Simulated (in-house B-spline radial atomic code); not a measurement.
# Bh VIII (Bh7+): [Rn] 5f14

All numbers are computed (Dirac-Kohn-Sham B3LYP, spherical fractional occupations, exact exchange averaged over the configuration; Fermi nucleus of rms radius 5.97332 fm) with a radial B-spline atomic code at the basis-set limit, not measured.

Effective charges: Z_r = [3n² - l(l+1)]/(2<r>) from the radius, Z_e = n√(-2ε) from the energy, and Slater's rules. Values are occupation-weighted means over j. An effective charge above Z reflects the relativistic contraction of the inner shells.

```json
{"shell": "1s", "electrons": "2", "ε (eV)": "-169530", "<r> (bohr)": "0.0107", "Z_r": "140.19", "Z_e": "111.63", "Slater": "106.70"}
{"shell": "2s", "electrons": "2", "ε (eV)": "-33806", "<r> (bohr)": "0.04394", "Z_r": "136.55", "Z_e": "99.69", "Slater": "102.85"}
{"shell": "2p", "electrons": "6", "ε (eV)": "-27255", "<r> (bohr)": "0.04289", "Z_r": "116.58", "Z_e": "89.51", "Slater": "102.85"}
{"shell": "3s", "electrons": "2", "ε (eV)": "-9017.4", "<r> (bohr)": "0.1157", "Z_r": "116.67", "Z_e": "77.23", "Slater": "95.75"}
{"shell": "3p", "electrons": "6", "ε (eV)": "-7219.6", "<r> (bohr)": "0.1223", "Z_r": "102.22", "Z_e": "69.11", "Slater": "95.75"}
{"shell": "3d", "electrons": "10", "ε (eV)": "-5617.6", "<r> (bohr)": "0.1146", "Z_r": "91.63", "Z_e": "60.96", "Slater": "85.85"}
{"shell": "4s", "electrons": "2", "ε (eV)": "-2574.8", "<r> (bohr)": "0.2487", "Z_r": "96.51", "Z_e": "55.03", "Slater": "79.25"}
{"shell": "4p", "electrons": "6", "ε (eV)": "-1979.7", "<r> (bohr)": "0.2721", "Z_r": "84.54", "Z_e": "48.25", "Slater": "79.25"}
{"shell": "4d", "electrons": "10", "ε (eV)": "-1391.6", "<r> (bohr)": "0.2847", "Z_r": "73.76", "Z_e": "40.45", "Slater": "67.85"}
{"shell": "4f", "electrons": "14", "ε (eV)": "-886.21", "<r> (bohr)": "0.2724", "Z_r": "66.07", "Z_e": "32.28", "Slater": "56.45"}
{"shell": "5s", "electrons": "2", "ε (eV)": "-700.65", "<r> (bohr)": "0.4979", "Z_r": "75.32", "Z_e": "35.88", "Slater": "49.35"}
{"shell": "5p", "electrons": "6", "ε (eV)": "-501.96", "<r> (bohr)": "0.5642", "Z_r": "64.69", "Z_e": "30.37", "Slater": "49.35"}
{"shell": "5d", "electrons": "10", "ε (eV)": "-297.1", "<r> (bohr)": "0.6506", "Z_r": "53.02", "Z_e": "23.36", "Slater": "35.85"}
{"shell": "6s", "electrons": "2", "ε (eV)": "-185.82", "<r> (bohr)": "1.044", "Z_r": "51.71", "Z_e": "22.17", "Slater": "17.35"}
{"shell": "6p", "electrons": "6", "ε (eV)": "-132.59", "<r> (bohr)": "1.258", "Z_r": "42.14", "Z_e": "18.73", "Slater": "17.35"}
{"shell": "5f", "electrons": "14", "ε (eV)": "-124.55", "<r> (bohr)": "0.8193", "Z_r": "38.45", "Z_e": "15.13", "Slater": "24.45"}
```

The least bound orbital is 6p3/2 at -122.4 eV, and it is also the most diffuse (<r> = 1.326 bohr).

Spin-orbit splittings of the orbital energies (j = l + 1/2 above j = l - 1/2 when positive): 2p 8392 eV, 3p 2011 eV, 3d 362.6 eV, 4p 563.3 eV, 4d 95.35 eV, 4f 27.42 eV, 5p 154.7 eV, 5d 22.54 eV, 6p 30.57 eV, 5f 4.198 eV.

For the 1s electron the small component carries 18.3 % of the norm, the zero-frequency Breit interaction raises the level by 883.7 eV, self-energy by 673.2 eV, and vacuum polarisation lowers it by 216.1 eV.

Cost: the calculation behind this took 3.2 s of wall time on one thread (processor not recorded).
